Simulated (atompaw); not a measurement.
**Logarithmic derivatives: carbon (C), PAW (atompaw)**

C (Z = 6), PAW, made with atompaw 4.2.0.5 (PBE, scalar-relativistic). Core [He], reference 2s2 2p1.5 (charge +0.5). Waves: 2s (bound): rc 2.40 bohr; 2s channel at 3.1 Ry: rc 1.45 bohr; 2p (bound): rc 2.40 bohr; 2p channel at 1.3 Ry: rc 2.40 bohr. Local part: bessel scheme, radius 2.05 bohr. Core correction: smooth core density matched at 1.75 bohr. Augmentation charge: besselshape compensation charge, radius 2.30 bohr; PAW radius 2.40 bohr; waves and projectors: custom polynom2 7 10 vanderbiltortho.

The phase is arctan(r·u′/u) with u = r·R(r), unwrapped; energies in Ry, scanned from -3 to 5 Ry. A pole is an energy at which the radial function vanishes at the test radius. The pseudo phase is shifted by a multiple of π to meet the all-electron one at the reference energy, and phase errors are pseudo minus all-electron; the curves can meet again beyond the range given. Levels narrower than the energy grid can be missing from the lists of poles.

```csv
channel,radius (bohr),reference energy (Ry),"poles, all-electron","poles, pseudo",unbroken range about the reference energy with phases within 0.05 rad,phase error 1 Ry above the reference energy (rad)
s,2.40,-1.42,-0.97,-0.97,the whole range,+0.000
p,2.40,-0.79,-0.31,-0.30,below 2.1,+0.003
```

Phases in the s channel:

```
E (Ry)  all-electron  pseudo
 -3.00         1.246   1.246
 -2.76         1.212   1.212
 -2.52         1.162   1.163
 -2.28         1.082   1.083
 -2.04         0.923   0.924
 -1.80         0.492   0.493
 -1.56        -0.648  -0.647
 -1.32        -1.299  -1.299
 -1.08        -1.515  -1.515
 -0.84        -1.621  -1.621
 -0.60        -1.689  -1.688
 -0.36        -1.741  -1.741
 -0.12        -1.788  -1.788
  0.12        -1.835  -1.834
  0.36        -1.886  -1.885
  0.60        -1.946  -1.946
  0.84        -2.024  -2.023
  1.08        -2.129  -2.128
  1.32        -2.285  -2.284
  1.56        -2.529  -2.529
  1.80        -2.910  -2.910
  2.04        -3.393  -3.393
  2.28        -3.808  -3.808
  2.52        -4.080  -4.080
  2.76        -4.250  -4.250
  3.00        -4.361  -4.361
  3.24        -4.439  -4.439
  3.48        -4.496  -4.496
  3.72        -4.540  -4.540
  3.96        -4.575  -4.576
  4.20        -4.604  -4.605
  4.44        -4.629  -4.630
  4.68        -4.650  -4.651
  4.92        -4.669  -4.670
```

The atompaw run behind this took 0.48 s on one thread (processor not recorded).
